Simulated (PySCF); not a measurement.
C₃H₅Cl₂F, SMILES C(Cl)(Cl)[C@H](F)C. Heavy atoms are numbered as in [CH3:1][C@@H:2]([F:3])[CH:4]([Cl:5])[Cl:6]. Hydrogens are named by the atom that carries them.

The structure is a stationary point at PBE0-D3(BJ)/def2-SVP. The structure was generated by enumeration; whether it is a known compound was not checked. The values are those of a single conformer.

Method: PBE/def2-TZVP (PySCF).

ESP charges are fitted to the potential on shells at 1.4 to 2.0 van der Waals radii. Atomic charges (e), one atom of each kind:

| atom | Löwdin | ESP fit | meta-Löwdin | IAO | Mulliken |
|---|---|---|---|---|---|
| C1 (CH3) | -0.30 | -0.52 | -0.37 | -0.45 | -0.36 |
| C2 (CH) | -0.46 | 0.45 | 0.20 | 0.18 | 0.10 |
| F3 | 0.16 | -0.20 | -0.29 | [?] | -0.18 |
| C4 (CH) | -0.76 | -0.53 | -0.06 | -0.13 | 0.02 |
| Cl5 | 0.34 | 0.00 | -0.07 | -0.05 | -0.09 |
| H on C1 | 0.13 | 0.16 | 0.13 | [?] | 0.14 |
| H on C2 | 0.15 | 0.05 | 0.12 | [?] | 0.08 |
| H on C4 | 0.14 | 0.28 | 0.15 | [?] | 0.14 |

What belongs in the gaps? (Estimate from the structure and the level; the computed values follow.)


- F3, IAO: -0.30
- H on C1, IAO: 0.16
- H on C2, IAO: 0.15
- H on C4, IAO: 0.18

Give the Mayer and Wiberg (Löwdin basis) orders of the bonds. (An estimate is asked for; the answer gives what the named calculation found.)


```
bond    Mayer  Wiberg
------  -----  ------
C1–C2    1.00    1.28
C2–F3    1.07    1.67
C2–C4    0.96    1.22
C4–Cl5   1.12    1.66
C4–Cl6   1.09    1.65
```
